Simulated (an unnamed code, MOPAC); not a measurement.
Reaction (SMILES): C=N (CH3N) -> C=[N-] + H+

Wanted: gas-phase deprotonation energy (enthalpy at 298 K), in kcal/mol. Set-up: dispersion terms only where a functional's name holds one; no spin-orbit coupling; 6-31G* and kin with 6d, 5d where marked; non-relativistic. Ab initio and DFT rows: single points at B3LYP-D3(BJ) geometries (unnamed code), with unscaled harmonic terms from B3LYP/6-31G* at its own minima. Semi-empirical rows: MOPAC heats of formation at their own minima for 298 K, the proton's as measured. Anions need diffuse functions, which STO-3G, LANL2DZ, def2-SVP, cc-pVDZ and Pople sets without + lack.

```csv
species,coefficient,"E at B3LYP/6-31G* (unnamed code), Eh","E at PBE/def2-TZVPD (unnamed code), Eh","H(298 K) - E, kcal/mol","heat of formation at MNDO (MOPAC), kcal/mol"
C=N (CH3N),-1,-94.62707,-94.54648,27.56,19.72
C=[N-],+1,-93.96992,-93.91708,16.67,42.88
H+,+1,0.00000,0.00000,1.48,365.69
```

 1 Eh = 627.5095 kcal/mol.

Problem. Work the quantity out at each level.

Solution. 
- B3LYP/6-31G*: the sum of coefficient times E is 0.65715 Eh, or 412.37 kcal/mol; the thermal terms add -9.41. Result: 403.0 kcal/mol.
- PBE/def2-TZVPD: the sum of coefficient times E is 0.62940 Eh, or 394.95 kcal/mol; the thermal terms add -9.41. Result: 385.5 kcal/mol.
- MNDO: the sum of coefficient times heat of formation is 388.85 kcal/mol; it needs no thermal term.
